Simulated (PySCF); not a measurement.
These compounds are isomers of formula C4H9NO2Si.

A. SMILES C=C(O[SiH3])C(=O)NC
B. SMILES C[C@H]1O[SiH2]CNC1=O
C. SMILES O(C/N=C(/C)C=O)[SiH3]

Spectrum 1. $^{13}$C{$^{1}$H} NMR (computed): δ 162.4 (C), 158.5 (C), 101.0 (CH2), 26.2 (CH3).

Spectrum 2. $^{13}$C{$^{1}$H} NMR (computed): δ 202.9 (CH), 171.4 (C), 85.0 (CH2), 23.2 (CH3).

Spectrum 3. $^{13}$C{$^{1}$H} NMR (computed): δ 174.5 (C), 76.1 (CH), 28.6 (CH2), 22.1 (CH3).

Theory: PBE0/pcSseg-1 with gauge-including orbitals, structure optimised with GFN2-xTB, in PySCF 2.14 (non-relativistic, isolated molecule, averaged over atoms made equivalent by symmetry, fast rotation or ring inversion, a single conformation).

Referencing at the same level of theory: TMS for $^{13}$C (σ = 186.93 ppm). Acid and N–H amide carbonyl carbons lie up to 10 ppm further downfield in solution (hydrogen bonding). Shifts are as computed. Against solution values, carbons near 30 ppm lie about +3 ppm off and those near 130 ppm about +5 ppm. Of 1309 compounds with measured shifts, 239 miss one by over three times the rms of a fit or turn the order of signals round; such compounds aren't used in these exercises.

Question: Match each spectrum to its structure.

Answer: 1–A, 2–C, 3–B.

- Spectrum 1 (A): 4 $^{13}$C signals; δC 162.4 is an amide carbonyl carbon; δC 158.5 is an alkene carbon bearing oxygen.
- Spectrum 2 (C): 4 $^{13}$C signals; δC 202.9 is an aldehyde carbonyl carbon; δC 85.0 is an sp3 CH2 bonded to N and O.
- Spectrum 3 (B): 4 $^{13}$C signals; δC 174.5 is an amide carbonyl carbon; δC 76.1 is an sp3 CH bonded to O, α to a carbonyl.

Cost: 3 timed runs behind this (PBE0/pcSseg-1 NMR shielding; inputs of 17 atoms) needed 33 to 56 s of wall time each, on one thread of Arm Neoverse N1 or Arm Neoverse V1. The hosts were shared with other jobs.
